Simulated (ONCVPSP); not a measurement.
u(r) = r·R(r): atom against pseudo-atom (actinium)

Columns: radius, all-electron u(r) and pseudo u(r) of the 6s shell (level -40.59 eV) of actinium in the configuration [Xe] 4f14 5d10 6s2 6p6 6d1 7s2; PBE, scalar-relativistic, ONCV scheme, ONCVPSP 4.0.1.

```
r (bohr)  all-electron  pseudo
   0.200        0.1780  0.1045
   0.400       -0.0958  0.2284
   0.600       -0.5232  0.3788
   0.800       -0.1044  0.5448
   1.000        0.4576  0.7007
   1.200        0.8170  0.8164
   1.400        0.9506  0.8703
   1.600        0.9308  0.8565
   1.800        0.8294  0.7855
   2.000        0.6968  0.6782
   2.200        0.5627  0.5574
   2.400        0.4421  0.4413
   2.600        0.3404  0.3404
   2.800        0.2583  0.2583
   3.000        0.1939  0.1939
   3.200        0.1443  0.1443
   3.400        0.1067  0.1067
   3.600        0.0785  0.0785
   3.800        0.0576  0.0575
   4.000        0.0420  0.0420
   4.200        0.0306  0.0306
   4.400        0.0222  0.0222
   4.600        0.0161  0.0161
   4.800        0.0116  0.0116
   5.000        0.0084  0.0084
   5.200        0.0061  0.0061
```

Question: How many radial nodes do the two functions have?

Answer: The all-electron 6s function has n − l − 1 = 5 (the table is too coarse to show those close to the nucleus); the pseudo-wave has 0, since the states of the same l below it are removed with the core.

Question: At about which radius was the pseudo-wave matched?

Answer: 2.75 bohr, where the columns begin to agree (steps of 0.20 bohr).

Question: Where does each function peak?

Answer: Outermost all-electron maximum near 1.40 bohr, pseudo maximum near 1.40 bohr (to the table’s step).

Question: Is the pseudo-wave norm-conserving?

Answer: Yes: the ONCV scheme keeps the norm inside the radius equal to the all-electron one, which fixes the energy derivative of the logarithmic derivative at the level.

Timing: the ONCVPSP run behind this needed 6.1 s on one thread (processor not recorded). Launch command: `oncvpsp.x < Ac.dat > Ac.out`.
